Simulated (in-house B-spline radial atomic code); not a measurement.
P⁸⁺. Computed with a B-spline radial atomic code. Model: all-electron spherical atom, spin shells full or empty, radial basis limit, no spin-orbit coupling: exact exchange with a local potential (Slater, KLI or optimised effective potential, whose far tail is KLI's), no correlation.

Exchange potential has not reached -1/r at the last radius.

The run also made RPA and GW results, which its time includes.

The Slater potential averages the orbital exchange potentials with the orbital densities as weights, KLI adds orbital constants, and the optimised effective potential minimises the exact-exchange energy among local potentials. So their energies lie above Hartree-Fock in the order OEP, KLI, Slater. All fall off as −1/r, unlike LDA and GGA exchange.

Command:
```bash
python run_gw.py task.json out
```
Settings (nuclear radius in fm, other lengths in bohr, energies in hartree):
```
Z                      15
electrons              7
configuration          [He] 2s2 2p3
hamiltonian            x2c
method                 oep
lmax                   9
rms_radius             3.1889
spin_polarised         True
box_radius             7.7
intervals              99
```

Run time, properties included: 2 s on 1 thread of Intel(R) Xeon(R) 6975P-C (Granite Rapids), on a shared host.

Given: hamiltonian one-electron scalar X2C; mean-field start exchange-only OEP.

Computed: energy above Hartree-Fock 1.4173 millihartree.

```
radius (bohr)  r times exchange potential up (hartree bohr)  r times exchange potential down (hartree bohr)
      0.00333                                     -0.042767                                       -0.042975
      0.00394                                     -0.050564                                       -0.050804
      0.00466                                     -0.059746                                       -0.060022
       0.0055                                      -0.07042                                       -0.070735
       0.0065                                     -0.083064                                       -0.083422
      0.00769                                     -0.098015                                       -0.098416
      0.00909                                      -0.11545                                         -0.1159
       0.0107                                      -0.13527                                        -0.13575
       0.0127                                      -0.15949                                        -0.16001
        0.015                                      -0.18676                                        -0.18729
       0.0177                                      -0.21787                                        -0.21839
        0.021                                      -0.25448                                        -0.25493
       0.0248                                      -0.29458                                        -0.29489
       0.0293                                      -0.33908                                        -0.33916
       0.0346                                             ?                                               ?
       0.0409                                      -0.43835                                        -0.43758
       0.0483                                      -0.49013                                        -0.48882
       0.0571                                      -0.54052                                        -0.53904
       0.0675                                      -0.58533                                        -0.58475
       0.0798                                       -0.6194                                        -0.62262
       0.0943                                        -0.636                                        -0.64864
        0.111                                      -0.62961                                        -0.65791
        0.132                                      -0.60343                                        -0.64129
        0.156                                      -0.59724                                        -0.57975
        0.184                                      -0.66654                                        -0.46286
        0.218                                      -0.81261                                        -0.39617
        0.257                                        -0.969                                        -0.53074
        0.304                                       -1.1109                                        -0.69075
        0.359                                             ?                                               ?
        0.424                                       -1.3145                                        -0.85657
        0.502                                       -1.3622                                        -0.91303
        0.593                                       -1.3661                                        -0.95401
        0.701                                       -1.3339                                        -0.97968
        0.828                                       -1.2801                                        -0.99261
        0.979                                       -1.2194                                        -0.99796
         1.16                                       -1.1624                                        -0.99954
         1.37                                       -1.1146                                        -0.99995
```

(1) What belongs in the row 0.0346?

(2) What belongs in the row 0.359?

```
occupied  level (hartree)  Hartree-Fock level (hartree)
   1s up          -87.356                       -90.092
 1s down          -87.228                       -89.623
   2s up                ?                             ?
 2s down          -14.386                       -14.386
   2p up          -13.765                       -13.764
```

(3) What belongs in the row 2s up?

| empty | level (hartree) |
| --- | --- |
| 2p down | -12.753 |
| 3s up | -5.7935 |
| 3s down | -5.5552 |
| 3p up | -5.3519 |
| 3p down | -5.1085 |
| 3d up | -4.8868 |
| 3d down | ? |
| 4s up | -3.0174 |
| 4s down | -2.9513 |
| 4p up | -2.8424 |
| 4p down | ? |
| 4d up | -2.6646 |
| 4d down | -2.5797 |
| 4f up | -2.5776 |

(4) What belongs in the row 3d down?

(5) What belongs in the row 4p down?

Answers

(1) r times exchange potential up (hartree bohr): -0.38721; r times exchange potential down (hartree bohr): -0.3869.

(2) r times exchange potential up (hartree bohr): -1.2278; r times exchange potential down (hartree bohr): -0.7873.

(3) level (hartree): -15.321; Hartree-Fock level (hartree): -15.58.

(4) level (hartree): -4.5968.

(5) level (hartree): -2.7738.

The highest level, 2p up, differs from Hartree-Fock by -0.018 eV and the deepest, 1s up, by +74.5 eV: a local potential can match the highest level but can't give each shell its own exchange.
